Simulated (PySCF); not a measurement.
CH7B2P.
Atom-mapped SMILES: `[BH2:1][CH2:2][BH:3][PH2:4]` (hydrogens: H5, H6 on B1; H7, H8 on C2; H9 on B3; H10, H11 on P4)

Geometry (PBE0-D3(BJ)/def2-SVP, Å), atoms numbered from 1 in this order:
```xyz
11
CH7B2P angstrom
B     -1.5936    0.5587   -0.4986
C     -0.6410   -0.3290    0.3500
B      0.6775   -0.4276   -0.4905
P      2.2277    0.5575   -0.0868
H     -1.8685    1.6860   -0.1551
H     -2.0444    0.1447   -1.5425
H     -0.4909    0.0157    1.3817
H     -1.0455   -1.3596    0.3120
H      0.6785   -1.0102   -1.5520
H      3.2746   -0.3296   -0.4509
H      2.3294    0.4713    1.3279
```

Method: PBE0-D3(BJ)/def2-SVP geometry optimisation, gas phase (PySCF 2.14.0).

Masses are those of the commonest isotopes; rigid-rotor values at the optimised geometry. The values belong to one conformer with, in the numbering `[BH2:1][CH2:2][BH:3][PH2:4]`, H–B1–C2–B3 -109° and 69°, B1–C2–B3–P4 103°, C2–B3–P4–H 146° and 42°.

Question: What are A, B and C (MHz)?

Answer: Ia = 32.52, Ib = 195.62, Ic = 199.88 u·Å²; 505379 MHz·u·Å²/I gives A = 15543, B = 2584, C = 2528 MHz.

Question: What kind of rotor is it?

Answer: A near-prolate asymmetric top. Ray's parameter κ = (2B − A − C)/(A − C) = -0.992; −1 is the prolate and +1 the oblate limit.

Question: What does the inertial defect say?

Answer: Not planar: Δ = Ic − Ia − Ib = -28.25 u·Å². For a rigid frame Δ = −2 Σ m c², so Σ m c² = 14.13 u·Å² lies off the ab plane: 8.98 from hydrogen and 5.15 from heavier atoms. The atom farthest from that plane is 1.60 Å away.

Question: Where do the levels up to J = 2 lie, in K?

Answer: Above 0(0,0), as E/k:
J = 1: 1(0,1) 0.245, 1(1,1) 0.867, 1(1,0) 0.870
J = 2: 2(0,2) 0.736, 2(1,2) 1.355, 2(1,1) 1.363, 2(2,1) 3.229, 2(2,0) 3.229

Question: Which lines would a microwave search look for?

Answer: The dipole components are |μa| = 0.28 D, |μb| = 1.29 D, |μc| = 0.78 D. Intensities carry the squares of the components, which stand as 0.05 : 1.00 : 0.36 (a : b : c). Some lines, for components of 0.1 D or more:

```json
{"type": "b", "branch": "R", "J(Ka,Kc)": "3(0,3) ← 2(1,2)", "MHz": "2431", "lower level (cm⁻¹)": "0.942"}
{"type": "c", "branch": "Q", "J(Ka,Kc)": "3(1,3) ← 3(0,3)", "MHz": "12822", "lower level (cm⁻¹)": "1.023"}
{"type": "c", "branch": "Q", "J(Ka,Kc)": "1(1,1) ← 1(0,1)", "MHz": "12959", "lower level (cm⁻¹)": "0.171"}
{"type": "b", "branch": "Q", "J(Ka,Kc)": "4(1,3) ← 4(0,4)", "MHz": "13265", "lower level (cm⁻¹)": "1.705"}
{"type": "a", "branch": "R", "J(Ka,Kc)": "3(0,3) ← 2(0,2)", "MHz": "15335", "lower level (cm⁻¹)": "0.512"}
{"type": "b", "branch": "R", "J(Ka,Kc)": "1(1,1) ← 0(0,0)", "MHz": "18071", "lower level (cm⁻¹)": "0.000"}
{"type": "a", "branch": "R", "J(Ka,Kc)": "4(0,4) ← 3(0,3)", "MHz": "20446", "lower level (cm⁻¹)": "1.023"}
{"type": "a", "branch": "R", "J(Ka,Kc)": "4(1,3) ← 3(1,2)", "MHz": "20558", "lower level (cm⁻¹)": "1.462"}
{"type": "b", "branch": "R", "J(Ka,Kc)": "3(1,3) ← 2(0,2)", "MHz": "28157", "lower level (cm⁻¹)": "0.512"}
{"type": "c", "branch": "R", "J(Ka,Kc)": "4(1,3) ← 3(0,3)", "MHz": "33711", "lower level (cm⁻¹)": "1.023"}
{"type": "b", "branch": "Q", "J(Ka,Kc)": "3(2,1) ← 3(1,2)", "MHz": "38796", "lower level (cm⁻¹)": "1.462"}
{"type": "b", "branch": "Q", "J(Ka,Kc)": "3(2,2) ← 3(1,3)", "MHz": "39126", "lower level (cm⁻¹)": "1.451"}
{"type": "b", "branch": "R", "J(Ka,Kc)": "2(2,0) ← 1(1,1)", "MHz": "49212", "lower level (cm⁻¹)": "0.603"}
{"type": "c", "branch": "R", "J(Ka,Kc)": "3(2,1) ← 2(1,1)", "MHz": "54214", "lower level (cm⁻¹)": "0.947"}
{"type": "c", "branch": "R", "J(Ka,Kc)": "3(2,2) ← 2(1,2)", "MHz": "54379", "lower level (cm⁻¹)": "0.942"}
{"type": "c", "branch": "R", "J(Ka,Kc)": "4(2,3) ← 3(1,3)", "MHz": "59574", "lower level (cm⁻¹)": "1.451"}
{"type": "c", "branch": "Q", "J(Ka,Kc)": "4(3,2) ← 4(2,2)", "MHz": "64932", "lower level (cm⁻¹)": "3.438"}
{"type": "b", "branch": "Q", "J(Ka,Kc)": "4(3,1) ← 4(2,2)", "MHz": "64932", "lower level (cm⁻¹)": "3.438"}
{"type": "b", "branch": "Q", "J(Ka,Kc)": "4(3,2) ← 4(2,3)", "MHz": "64935", "lower level (cm⁻¹)": "3.438"}
{"type": "c", "branch": "R", "J(Ka,Kc)": "3(3,1) ← 2(2,1)", "MHz": "80270", "lower level (cm⁻¹)": "2.244"}
{"type": "b", "branch": "R", "J(Ka,Kc)": "4(3,2) ← 3(2,1)", "MHz": "85381", "lower level (cm⁻¹)": "2.756"}
{"type": "c", "branch": "R", "J(Ka,Kc)": "4(3,1) ← 3(2,1)", "MHz": "85381", "lower level (cm⁻¹)": "2.756"}
{"type": "c", "branch": "R", "J(Ka,Kc)": "4(3,2) ← 3(2,2)", "MHz": "85382", "lower level (cm⁻¹)": "2.756"}
{"type": "c", "branch": "Q", "J(Ka,Kc)": "4(4,1) ← 4(3,1)", "MHz": "90908", "lower level (cm⁻¹)": "5.604"}
{"type": "b", "branch": "Q", "J(Ka,Kc)": "4(4,1) ← 4(3,2)", "MHz": "90908", "lower level (cm⁻¹)": "5.604"}
{"type": "b", "branch": "R", "J(Ka,Kc)": "4(4,0) ← 3(3,1)", "MHz": "111356", "lower level (cm⁻¹)": "4.922"}
```

Question: Estimate the classical rotational partition function at 10 K, 200 K and 298.15 K.

Answer: Point group C1, symmetry number σ = 1; q = (√π/σ)·√((kT/h)³/(ABC)), k/h = 20836.6 MHz/K: 529 at 10 K, 47300 at 200 K, 86100 at 298.15 K.

No frequency check. No vibrational averaging or centrifugal distortion is included, and the geometry carries the error of its method. Quadrupole hyperfine structure (11B) is left out.

Run time: the PBE0-D3(BJ)/def2-SVP geometry optimisation behind this (11 atoms in its input) needed 18 s on one thread of Intel Xeon 6975P-C, with a peak memory of 0.39 GiB. The host was shared with other jobs.
